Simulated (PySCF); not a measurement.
# Vertical ionisation of several complexes

Computed with PySCF 2.14.0, TPSS, def2-SVP on the ligands and scalar-relativistic core potentials on the metal (def2; Stuttgart 1997 for actinides; CRENBL for Ra), no spin-orbit coupling, vacuum. One electron is taken off at the relaxed geometry; the lower of the one or two spin states computed is given. Charges are Mulliken's.

The compounds:

```tsv
compound	state	point group	M–first ligand (Å)
[Ra(CN)3]−	singlet	D3h	2.865
[HfO(CH3)3]−	singlet	nearly C3	1.817
[WOF5]−	singlet	C4v	1.742
[WO3(OH)]−	singlet	Cs	1.769
[Pb(SH)3]−	singlet	C1, nearly C3	2.704
```

Task: Order them by vertical ionisation energy, lowest first.
A. [Pb(SH)3]−
B. [WOF5]−
C. [Ra(CN)3]−
D. [WO3(OH)]−
E. [HfO(CH3)3]−

Result: A (3.11 eV), E (3.60 eV), D (4.46 eV), C (5.30 eV), B (6.59 eV).

Task: What are the other results?

Result: 
```json
{"compound": "[Ra(CN)3]−", "ionisation energy (eV)": "5.30", "−ε(HOMO) (eV)": "3.04", "state after": "doublet", "change of charge on M (e)": "0.31", "spin on M after (e)": "0.04"}
{"compound": "[HfO(CH3)3]−", "ionisation energy (eV)": "3.60", "−ε(HOMO) (eV)": "1.01", "state after": "doublet", "change of charge on M (e)": "0.09", "spin on M after (e)": "0.02"}
{"compound": "[WOF5]−", "ionisation energy (eV)": "6.59", "−ε(HOMO) (eV)": "3.26", "state after": "doublet", "change of charge on M (e)": "0.20", "spin on M after (e)": "-0.09"}
{"compound": "[WO3(OH)]−", "ionisation energy (eV)": "4.46", "−ε(HOMO) (eV)": "1.19", "state after": "doublet", "change of charge on M (e)": "0.30", "spin on M after (e)": "-0.17"}
{"compound": "[Pb(SH)3]−", "ionisation energy (eV)": "3.11", "−ε(HOMO) (eV)": "0.69", "state after": "doublet", "change of charge on M (e)": "0.19", "spin on M after (e)": "0.05"}
```

One start shape was tried for each compound. Distances are means of the shortest metal–ligand contacts. Open shells may have lower solutions than those found. Not shown here to be minima: [Ra(CN)3]−, [HfO(CH3)3]−, [WOF5]−, [WO3(OH)]−, [Pb(SH)3]−.

Timing: 15 timed runs behind this (inputs of 6 to 14 atoms) took 5.5 s to 14 min of wall time each (median 56 s), on 2 to 4 threads of various AMD EPYC, Arm Neoverse and Intel Xeon processors. The hosts were shared with other jobs.
